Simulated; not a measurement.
What each rung costs, and what it gives

Saddle point of CH$_{6}$AlNO, singlet (CH₆AlNO ([CH3][O][AlH][NH2]) → CH₃AlO ([CH2]1[O][AlH]1) + NH₃ (still joined by a long Al–N bond); bonds formed: Al1–C4, N2–H5; bonds broken: C4–H5; bonds weakened to dative contacts: Al1–N2), PBE0-D4/def2-TZVP structure:

Al1  (-0.714, 0.670, 0.467)
N2  (1.107, 0.914, -0.060)
O3  (-1.459, -0.214, -0.799)
C4  (-0.535, -1.208, -0.242)
H5  (0.744, -0.306, -0.037)
H6  (-1.291, 1.416, 1.724)
H7  (1.349, 1.299, -0.964)
H8  (1.840, 1.112, 0.607)
H9  (-1.057, -1.969, 0.346)
H10  (0.015, -1.715, -1.043)
(Å)

Barriers are electronic and count from the start structure reached by relaxing down the imaginary mode.

Program: an electronic-structure code. Basis: as named in each row. Cores are frozen in the correlated methods. B3LYP uses VWN-RPA correlation. Extrapolation: Hartree–Fock as exp(−7.88 √X), correlation as X^−2.97.

Times are rough, for one single point on 4 threads of a shared host (Arm Neoverse V1).

The estimate by CCSD(T) at an estimated basis limit (MP2 extrapolated from triple and quadruple zeta, plus CCSD(T) − MP2 in triple zeta) is 274.3 kJ/mol.

```tsv
method	basis	time (s)	barrier (kJ/mol)	method less estimate
HF	STO-3G	under 1	379.9	105.6
PBE-D4	STO-3G	under 1	204.8	-69.5
SPW92	def2-SVP	under 1	205.7	-68.6
PBE-D4	def2-SVP	under 1	229.2	-45.0
PBE0-D4	def2-SVP	under 1	252.4	-21.9
B3LYP-D4	6-31G	under 1	298.5	24.2
SPW92	def2-TZVPP	under 1	212.0	-62.3
PBE-D4	def2-TZVPP	2	233.5	-40.8
BLYP-D4	def2-TZVPP	2	259.5	-14.8
B3LYP-D4	def2-TZVPP	2	274.3	0.0
BHLYP-D4	def2-TZVPP	2	299.5	25.2
CAM-B3LYP-D4	def2-TZVPP	2	280.5	6.2
CCSD(T)	def2-SVP	2	284.1	9.8
PBE0-D4	def2-TZVPP	2	253.9	-20.4
r2SCAN-D4	def2-TZVPP	3	250.0	-24.3
wB97M-V	def2-SVP	3	264.5	-9.8
r2SCAN0-D4	def2-TZVPP	3	264.7	-9.6
B2PLYP	def2-TZVPP	3	277.7	3.4
PBE-QIDH	def2-TZVPP	4	268.9	-5.4
RPA on PBE	def2-TZVPP	4	272.0	-2.2
wB97X-V	def2-TZVPP	6	272.7	-1.6
B97M-V	def2-TZVPP	6	267.9	-6.4
wB97M-V	def2-TZVPP	6	269.0	-5.3
MP2	def2-QZVPP	15	270.3	-4.0
CCSD(T)	def2-TZVPP	49	275.7	1.5
```

All methods are single points on the PBE0-D4 structures.

No T1 diagnostic of these runs exceeds 0.015.

Labels in which every atom is bracketed show which atoms are joined, not bond orders.
